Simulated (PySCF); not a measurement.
# Electron correlation in Cf⁸³⁺ (californium, charge +83)

[Ne] 3s2 3p3, high-spin 4S determinant. Computed with PySCF 2.14 in an uncontracted even-tempered set (16 s from 32 bohr⁻², ratio 2.5; 10 p from 41 bohr⁻², ratio 2.5; 4 d from 150 bohr⁻², ratio 2.7; 4 f from 230 bohr⁻², ratio 2.7), with the non-relativistic Hamiltonian (point nucleus). Frozen: 1s2; 13 electrons correlated; the 17 highest virtual orbitals of each spin left out.

```json
{"level": "CCSD", "correlation energy (mhartree)": "-555.58"}
{"level": "(T)", "correlation energy (mhartree)": "-0.51"}
{"level": "CCSD(T)", "correlation energy (mhartree)": "-556.09"}
```

Diagnostics: T1 = 9.0e-05, D1 = 0.0003, largest double amplitude 0.017.

A non-relativistic calculation at this Z misses sizeable relativistic shifts. Spin-orbit coupling is strong in this species (close to jj coupling), so the high-spin LS determinant is a model state, not a physical level.

Cost of the coupled-cluster step: roughly 13 core-seconds, for 13 correlated electrons.

At this charge a non-relativistic calculation is a model, useful for the Z dependence of the correlation energy.

Spin-orbit coupling is strong in this species, so the high-spin LS determinant is a model state.
